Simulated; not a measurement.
Results of a calculation; reference values are marked as such.
Cm2+, configuration [Rn] 5f8.

Level of theory: scalar-relativistic Kohn-Sham, LDA (Slater exchange, VWN5 correlation), spin-polarised, spherical densities, finite nucleus; open shells are filled with parallel spins first (spin-orbit coupling, left out, can overturn this in heavy ions); Fermi nuclear charge, rms radius 5.8153 fm; hard spherical wall at 7 bohr (a radial shooting solver on a logarithmic mesh with Libxc functionals).

Energy parts (hartree):
total: -31183.7051
kinetic: 37301.0473
electron-nucleus: -79489.2139
Hartree: 11499.2850
exchange-correlation: -494.8234

Orbitals (lengths in bohr, moments of r in powers of bohr; r(90%) holds 90 % of the orbital's charge):
orbital	occ.	eigenvalue (hartree)	<r^2>	<1/r>	r(90%)	<r^4>
1s down	1	-4726.618	0.0002320	132.5	0.0238	1.561e-07
1s up	1	-4726.618	0.0002320	132.5	0.0238	1.561e-07
2s up	1	-898.9599	0.003445	31.27	0.0841	0.00002091
2s down	1	-898.9585	0.003445	31.27	0.0841	0.00002091
2p up	3	-736.0988	0.003150	25.51	0.0830	0.00001986
2p down	3	-736.0975	0.003150	25.51	0.0830	0.00001986
3s up	1	-230.4249	0.02208	11.48	0.204	0.0007358
3s down	1	-230.4008	0.02207	11.48	0.204	0.0007357
3p up	3	-185.6588	0.02406	9.876	0.215	0.0009055
3p down	3	-185.6339	0.02406	9.876	0.215	0.0009054
3d up	5	-149.1643	0.02010	9.117	0.203	0.0007028
3d down	5	-149.1440	0.02010	9.117	0.203	0.0007026
4s up	1	-60.46804	0.1009	5.028	0.428	0.01455
4s down	1	-60.45020	0.1009	5.028	0.428	0.01455
4p up	3	-45.86060	0.1191	4.374	0.467	0.02063
4p down	3	-45.84406	0.1191	4.374	0.467	0.02062
4d up	5	-31.99576	0.1293	3.950	0.495	0.02557
4d down	5	-31.97757	0.1292	3.951	0.495	0.02553
4f up	7	-17.61466	0.1251	3.612	0.505	0.02746
4f down	7	-17.58925	0.1250	3.613	0.505	0.02736
5s up	1	-14.07511	0.4211	2.303	0.865	0.2480
5s down	1	-13.99609	0.4195	2.309	0.864	0.2461
5p up	3	-9.45359	0.5397	1.973	0.986	0.4151
5p down	3	-9.35473	0.5373	1.979	0.983	0.4116
5d up	5	-4.82519	0.7406	1.646	1.17	0.8273
5d down	5	-4.70921	0.7377	1.652	1.17	0.8231
6s up	1	-2.49423	2.044	0.9785	1.92	6.012
6s down	1	-2.38451	2.079	0.9693	1.94	6.260
6p up	3	-1.40789	3.214	0.7642	2.44	15.46
6p down	3	-1.32596	3.331	0.7493	2.49	16.76
5f up	7	-0.67068	1.940	1.070	2.03	8.247
5f down	1	-0.55908	2.130	1.046	2.15	10.63
7s up	0	-0.55825	11.45	0.3873	4.54	177.1
7s down	0	-0.53590	11.84	0.3800	4.61	188.3
6d up	0	-0.50430	7.708	0.4801	3.89	91.72
6d down	0	-0.46741	8.260	0.4606	4.04	104.6
7p up	0	-0.33557	15.91	0.3260	5.23	322.6
7p down	0	-0.31947	16.29	0.3227	5.27	336.6

The highest occupied level is 5f down at -15.213 eV. Spin moment in Bohr magnetons: 6. The spin density at the nucleus is -19.46 e/bohr^3 (1s 0.02, 2s -3.51, 3s -15.38, 4s 11.25, 5s -62.42, 6s 50.59). The electron density at the nucleus is 9.606e+06 e/bohr^3 (large components only). The pressure on the wall is 0.0131 GPa. The density falls to 0.001 e/bohr^3 at r = 3.64 bohr. Summed over all electrons, <r^2> = 55.30 bohr^2, which gives a Langevin (diamagnetic) susceptibility term of -43.8 x 10^-6 cm^3/mol.

The run behind this took 0.36 s of wall time on one thread (processor not recorded).
